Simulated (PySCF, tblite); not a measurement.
Isomers of C5H14OP2, one GFN2-xTB conformer each. Single-point energies are computed at PBE0/pcSseg-1 (PySCF, gas phase, no added dispersion term), electronic only.

```json
{"SMILES": "CC(C)(C)[P@](C)(=O)P", "GFN2-xTB relative energy (kcal/mol)": "0.0"}
{"SMILES": "CC[P@@](C)(=O)P(C)C", "GFN2-xTB relative energy (kcal/mol)": "5.2"}
{"SMILES": "CCP(=O)(CC)CP", "GFN2-xTB relative energy (kcal/mol)": "11.9"}
{"SMILES": "CC[P@@](C)(=O)CCP", "GFN2-xTB relative energy (kcal/mol)": "13.5"}
{"SMILES": "CP(C)CC[P@H](C)=O", "GFN2-xTB relative energy (kcal/mol)": "10.6"}
{"SMILES": "CCC[P@H](=O)CCP", "GFN2-xTB relative energy (kcal/mol)": "11.5"}
{"SMILES": "CCP(C)C[P@@H](C)=O", "GFN2-xTB relative energy (kcal/mol)": "12.4"}
{"SMILES": "CCP(CP)COC", "GFN2-xTB relative energy (kcal/mol)": "58.7"}
```

Conformers: `[CH3:1][C:2]([CH3:3])([CH3:4])[P@:5]([CH3:6])(=[O:7])[PH2:8]` with C2–P5–P8–H -170° and 98°; `[CH3:1][CH2:2][P@@:3]([CH3:4])(=[O:5])[P:6]([CH3:7])[CH3:8]` with C1–C2–P3–C4 66°, C2–P3–P6–C7 -71°; `[CH3:1][CH2:2][P:3](=[O:4])([CH2:5][CH3:6])[CH2:7][PH2:8]` with C1–C2–P3–O4 -56°, C2–P3–C5–C6 178°, C2–P3–C7–P8 -61°, P3–C7–P8–H -179° and -86°; `[CH3:1][CH2:2][P@@:3]([CH3:4])(=[O:5])[CH2:6][CH2:7][PH2:8]` with C1–C2–P3–C4 -68°, C2–P3–C6–C7 -77°, P3–C6–C7–P8 -173°, C6–C7–P8–H 167° and 75°; `[CH3:1][P:2]([CH3:3])[CH2:4][CH2:5][P@H:6]([CH3:7])=[O:8]` with C1–P2–C4–C5 -71°, P2–C4–C5–P6 -43°, C4–C5–P6–C7 -45°; `[CH3:1][CH2:2][CH2:3][P@H:4](=[O:5])[CH2:6][CH2:7][PH2:8]` with C1–C2–C3–P4 -62°, C2–C3–P4–O5 -44°, C3–P4–C6–C7 175°, P4–C6–C7–P8 57°, C6–C7–P8–H -87° and 180°; `[CH3:1][CH2:2][P:3]([CH3:4])[CH2:5][P@@H:6]([CH3:7])=[O:8]` with C1–C2–P3–C4 -176°, C2–P3–C5–P6 -34°, P3–C5–P6–C7 179°; `[CH3:1][CH2:2][P:3]([CH2:4][PH2:5])[CH2:6][O:7][CH3:8]` with C1–C2–P3–C4 175°, C2–P3–C4–P5 -153°, P3–C4–P5–H -51° and -143°, C2–P3–C6–O7 164°, P3–C6–O7–C8 178°.

**Question.** What does PBE0/pcSseg-1 give for the same structures?

**Answer.** 
| SMILES | PBE0/pcSseg-1 E (Eh) | PBE0/pcSseg-1 (kcal/mol) | GFN2-xTB (kcal/mol) | point group |
| --- | --- | --- | --- | --- |
| CC[P@@](C)(=O)P(C)C | -956.28470 | 0.0 | 5.2 | C1 |
| CC(C)(C)[P@](C)(=O)P | -956.27308 | 7.3 | 0.0 | C1 |
| CC[P@@](C)(=O)CCP | -956.26945 | 9.6 | 13.5 | C1 |
| CCP(C)C[P@@H](C)=O | -956.26833 | 10.3 | 12.4 | C1 |
| CCP(=O)(CC)CP | -956.26813 | 10.4 | 11.9 | C1 |
| CP(C)CC[P@H](C)=O | -956.26267 | 13.8 | 10.6 | C1 |
| CCC[P@H](=O)CCP | -956.24868 | 22.6 | 11.5 | C1 |
| CCP(CP)COC | -956.20226 | 51.7 | 58.7 | C1 |

GFN2-xTB puts CC(C)(C)[P@](C)(=O)P lowest instead; measured from each level's own lowest isomer, the values differ by up to 11.1 kcal/mol (CCC[P@H](=O)CCP: 11.5 against 22.6). As drawn, the lowest has a P=O bond, which the highest lacks. Neighbours under 2.5 kcal/mol apart (CC(C)(C)[P@](C)(=O)P and CC[P@@](C)(=O)CCP; CC[P@@](C)(=O)CCP and CCP(C)C[P@@H](C)=O; CCP(C)C[P@@H](C)=O and CCP(=O)(CC)CP) can change places with a better method, another conformer or zero-point energy.

**Question.** Which frontier levels, dipoles and rotational constants go with these structures?

**Answer.** 
```tsv
SMILES	HOMO (eV, PBE0/pcSseg-1)	LUMO (eV)	dipole (D)	A, B, C (MHz)
CC[P@@](C)(=O)P(C)C	-6.66	0.59	2.62	1733, 1187, 994.7
CC(C)(C)[P@](C)(=O)P	-7.03	0.27	3.01	1732, 1197, 1062
CC[P@@](C)(=O)CCP	-7.29	0.50	2.94	2633, 631.7, 592.4
CCP(C)C[P@@H](C)=O	-6.49	0.76	2.88	1923, 945.8, 817.5
CCP(=O)(CC)CP	-7.50	0.34	3.04	1571, 1082, 856.5
CP(C)CC[P@H](C)=O	-6.77	0.68	5.02	2668, 773.9, 720.1
CCC[P@H](=O)CCP	-7.24	0.55	3.00	2897, 686.7, 640.0
CCP(CP)COC	-6.47	0.74	2.35	1942, 930.9, 676.1
```

**Question.** What happens when harmonic zero-point energies from GFN2-xTB frequencies are added?

**Answer.** 
```csv
SMILES,ZPE (kcal/mol),electronic (kcal/mol),with ZPE (kcal/mol)
CC[P@@](C)(=O)P(C)C,113.5,0.0,0.0
CC(C)(C)[P@](C)(=O)P,112.4,7.3,6.2
CC[P@@](C)(=O)CCP,112.0,9.6,8.1
CCP(C)C[P@@H](C)=O,112.9,10.3,9.7
CCP(=O)(CC)CP,112.4,10.4,9.3
CP(C)CC[P@H](C)=O,112.5,13.8,12.8
CCC[P@H](=O)CCP,112.6,22.6,21.7
CCP(CP)COC,112.1,51.7,50.3
```

The zero-point energies span 1.5 kcal/mol. The lowest isomer stays, but the order above it changes.

Wall time of the runs with 22 atoms in the input, where recorded: PBE0/pcSseg-1 NMR shielding in PySCF (8 runs), 27 s to 2.9 min each. They ran on one thread of AMD EPYC 9R45 or Arm Neoverse V1 (where recorded). The times give a sense of scale. Some hosts were shared, so the times are rough.
